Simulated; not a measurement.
Input:

Input:
```yaml
crystal:
  periodic: [false, false, false]
  atoms:
    - {symbol: Al, position_ang: [-0.00000000, -0.00000000, -0.11592333]}
    - {symbol: H, position_ang: [0.00000000, 0.00000000, 1.50700331]}
basis:
  gaussian:
    orbitals: def2-SVP
hamiltonian:
  xc: {name: PBE0}
total_charge: 1
magnetization: {spin_polarized: true, initial_magnetization: 1}
```

### Question
What final total energy does it print?

### Answer
-242.47604 Eh (PBE0/def2-SVP). The basis has 23 functions.
